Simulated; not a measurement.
All-electron atom: neutral polonium in [Hg] 6p4.

Method: Dirac Kohn-Sham, LDA (Slater exchange, Perdew-Wang correlation), spin-unpolarised, spherical densities, finite nucleus; open shells fill j = l - 1/2 first; Fermi nuclear charge, rms radius 5.5628 fm; computed with a radial shooting solver on a logarithmic mesh with Libxc functionals.

Energy parts (hartree):
total: -22228.6729
kinetic: 26074.8003
electron-nucleus: -56435.6787
Hartree: 8527.3652
exchange-correlation: -395.1598

Orbitals (lengths in bohr, moments of r in powers of bohr; r(max) is where P^2 peaks):
orbital  occ.  eigenvalue (hartree)    r(max)      <r>       <r^4>  small-component weight
1s1/2       2             -3416.311  0.009488  0.01555   3.146e-07                1.03e-01
2s1/2       2             -616.1101   0.05552  0.06472  0.00004459                2.39e-02
2p1/2       2             -592.7242   0.04041  0.05293  0.00002608                2.40e-02
2p3/2       4             -502.5593   0.04837  0.06210  0.00004329                2.10e-02
3s1/2       2             -149.4796    0.1563   0.1683    0.001604                8.07e-03
3p1/2       2             -138.7968    0.1453   0.1588    0.001381                8.03e-03
3p3/2       4             -118.5439    0.1613   0.1755    0.002003                7.14e-03
3d3/2       4             -100.9052    0.1249   0.1521    0.001302                7.04e-03
3d5/2       6             -96.62421    0.1293   0.1572    0.001453                6.80e-03
4s1/2       2             -34.70926    0.3503   0.3702     0.03459                2.82e-03
4p1/2       2             -30.02964    0.3472   0.3705     0.03613                2.72e-03
4p3/2       4             -24.99562    0.3796   0.4056     0.05145                2.38e-03
4d3/2       4             -17.34856    0.3697   0.4081     0.05803                2.17e-03
4d5/2       6             -16.40892    0.3794   0.4192     0.06436                2.09e-03
4f5/2       6              -6.45132    0.3320   0.4262     0.08921                1.73e-03
5s1/2       2              -6.27467    0.7535   0.8096      0.7711                7.95e-04
4f7/2       8              -6.23147    0.3364   0.4322     0.09426                1.70e-03
5p1/2       2              -4.61862    0.7858   0.8585       1.012                7.07e-04
5p3/2       4              -3.61220    0.8617   0.9470       1.508                5.94e-04
5d3/2       4              -1.27553    0.9822    1.155       3.906                4.03e-04
5d5/2       6              -1.14845     1.012    1.196       4.538                3.78e-04
6s1/2       2              -0.61363     1.789    2.062       35.61                1.33e-04
6p1/2       2              -0.27009     2.094    2.551       94.56                8.42e-05
6p3/2       2              -0.18115     2.401    2.973       180.0                6.07e-05

The highest occupied level is 6p3/2 at -4.929 eV. Summed over all electrons, <r^2> = 75.31 bohr^2, which gives a Langevin (diamagnetic) susceptibility term of -59.6 x 10^-6 cm^3/mol. The density falls to 0.001 e/bohr^3 at r = 4.70 bohr. The electron density at the nucleus is 3.203e+06 e/bohr^3.

The run behind this took 0.17 s of wall time on one thread (processor not recorded).
